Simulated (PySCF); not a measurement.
## Computed structure and properties of [Pm(MeCN)]3+

System: [Pm(MeCN)]3+ (singlet in the valence; each metal's 4f electrons, 4 of them, lie in its core potential, out of spins and levels); start: template (C3v). Method: PySCF 2.14.0, RKS PBE0, Pm lcecp-1-SVP with ECP50, N def2-SVP, C def2-SVP, H def2-SVP; non-relativistic Hamiltonian with scalar-relativistic core potentials where named; density fitting; no spin-orbit coupling.

Input of the relaxation:

```python
mol = gto.M(atom='''
Pm     0.00001     0.00000    -0.85952
N     -0.00003    -0.00000     1.71048
C     -0.00004    -0.00000     2.87048
C     -0.00007    -0.00000     4.33048
H     -1.02775     0.00001     4.69377
H      0.51376    -0.89000     4.69379
H      0.51377     0.88999     4.69379''',
    basis={'Pm': 'lcecp-1-SVP', 'N': 'def2-SVP', 'C': 'def2-SVP', 'H': 'def2-SVP'},
    ecp={'Pm': 'lcecp-1-SVP'},
    charge=3, spin=0)
mf = dft.RKS(mol, xc='PBE0')
mf.grids.atom_grid = (50, 194)  # f atoms: unpruned, at least (60, 302)
mf = mf.density_fit()  # fitting sets: Pm AutoAux, N def2-universal-JKFIT, C def2-universal-JKFIT, H def2-universal-JKFIT
mf.conv_tol = 1e-08; mf.max_cycle = 55
mf.kernel(dm0)  # dm0: converged density of the start geometry
# quasi-Newton relaxation in Cartesian coordinates to a largest gradient under 0.00045 Eh/bohr, steps kept in the point group
```

Run from Python with OMP_NUM_THREADS=2; the lines above give its settings. Where DIIS fails, smearing, a level shift and second-order steps follow.
It took 21 s on 2 threads of Arm Neoverse V1, on a shared host, from the converged density of the start.

Course of the relaxation:

```json
{"step": "0", "energy above end (eV)": "0.7542", "largest force component within the symmetry (eV/Å)": "4.569"}
{"step": "1", "energy above end (eV)": "0.3518", "largest force component within the symmetry (eV/Å)": "2.378"}
{"step": "2", "energy above end (eV)": "0.0430", "largest force component within the symmetry (eV/Å)": "1.963"}
{"step": "3", "energy above end (eV)": "0.0069", "largest force component within the symmetry (eV/Å)": "0.409"}
{"step": "4", "energy above end (eV)": "0.0002", "largest force component within the symmetry (eV/Å)": "0.065"}
{"step": "5", "energy above end (eV)": "0.0000", "largest force component within the symmetry (eV/Å)": "0.008"}
{"step": "6", "energy above end (eV)": "0.0000", "largest force component within the symmetry (eV/Å)": "0.002"}
```

Relaxed geometry (C3v):

```xyz
7

Pm    0.0000    0.0000   -0.5324
N     0.0000    0.0000    1.6635
C     0.0000    0.0000    2.8511
C    -0.0001    0.0000    4.2522
H    -1.0491    0.0000    4.6330
H     0.5244   -0.9084    4.6330
H     0.5244    0.9084    4.6330
```

```
      contact      Å
Pm1–N2 (MeCN)  2.196
```

On the finer grid (75, 302):

```yaml
HOMO: -24.03 eV
LUMO: -18.44 eV
Dipole_about_the_centre_of_mass: 4.78 D
Set_of_Mulliken_populations_of_Pm1_outside_the_core_potential: s 2.06, p 6.04, d 0.50, f 0.03
D3_BJ_dispersion_energy_not_in_the_energies: -0.156 eV
```

```tsv
atom	Mulliken (e)	Löwdin (e)	spin (e)
Pm1	2.37	2.25	0.00
N2	-0.24	-0.14	0.00
C3	0.16	0.41	0.00
C4	-0.04	-0.02	0.00
H5	0.25	0.17	0.00
H6	0.25	0.17	0.00
H7	0.25	0.17	0.00
```

The 4f levels lie in the core potential and are missing. Their spin isn't counted.

A rough frequency check found all modes real, so this is a minimum.

Taking off one MeCN (charge 0, singlet; the rest: singlet) in vacuum, both parts rigid, costs 7.16 eV; the small basis without counterpoise inflates it. Parting with an electron moved from the ligand to the metal can be far cheaper, even downhill.

Rigid scan of MeCN along the line from its metal:

```json
{"distance to N2 (Å)": "1.90", "energy (eV)": "1.096"}
{"distance to N2 (Å)": "2.00", "energy (eV)": "0.422"}
{"distance to N2 (Å)": "2.10", "energy (eV)": "0.092"}
{"distance to N2 (Å)": "2.20", "energy (eV)": "0.000"}
{"distance to N2 (Å)": "2.30", "energy (eV)": "0.070"}
{"distance to N2 (Å)": "2.40", "energy (eV)": "0.247"}
{"distance to N2 (Å)": "2.60", "energy (eV)": "0.774"}
```

One start shape was tried, so this needn't be the lowest isomer.

An lcecp potential fixes the number of 4f electrons, so in runs with it no electron can move into or out of that shell.
